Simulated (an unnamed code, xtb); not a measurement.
One start relaxed at several levels (xtb for GFN2-xTB, else the unnamed code in def2-TZVP; the unnamed code runs restricted): C2H9ClSi2 (intended: SMILES [SiH3][SiH2]CCCl), torsions set: Si1-Si2-C3-C4 = -60 deg, Si2-C3-C4-Cl5 = 60 deg, H6-Si1-Si2-C3 = 0 deg.

```xyz
14

Si    -0.3285     1.4649    -1.4440
Si     1.0755     0.6267     0.0789
C      0.5811    -1.1309     0.5239
C     -0.8299    -1.2126     1.1063
Cl    -2.0489    -0.6092    -0.0497
H     -1.3474     0.4589    -1.7775
H     -0.9811     2.6627    -0.8955
H      0.4226     1.8227    -2.6562
H      1.0154     1.4603     1.2884
H      2.4472     0.6461    -0.4497
H      0.6522    -1.7683    -0.3825
H      1.3070    -1.5102     1.2735
H     -1.0668    -2.2738     1.3310
H     -0.8984    -0.6373     2.0534
```
Charge 0, spin multiplicity 1.

Bonds are judged by distance (1.2 times the sum of covalent radii, 1.32 for bridging hydrogen, 1.5 where pieces are held stiffly; atoms across a flat four-ring of two O, N, S or halogen bridges, and doubly bridged s-block atoms, are not joined).

```tsv
level	first stationary point	lowering from it (kcal/mol)	final structure	point group	C–C bonds (Å)	C–Cl bonds (Å)	C–Si bonds (Å)	lowest mode (cm⁻¹)	rough cost (core-s, shared machine)
GFN2-xTB	minimum	0.0	same bonds	C1	1.512	1.788	1.918	33	-
PBE	minimum	0.0	same bonds	C1	1.519	1.811	1.908	37	700
PBE0	minimum	0.0	same bonds	C1	1.512	1.791	1.895	37	1000
```

PBE: Another start of this set ends 0.63 kcal/mol lower at this level (same bonds; that end against this one: another conformation, Cl–C–C–Si torsions 179° against 62°; C1).
PBE0: Another start of this set ends 0.50 kcal/mol lower at this level (same bonds; that end against this one: another conformation, Cl–C–C–Si torsions 179° against 62°; C1).
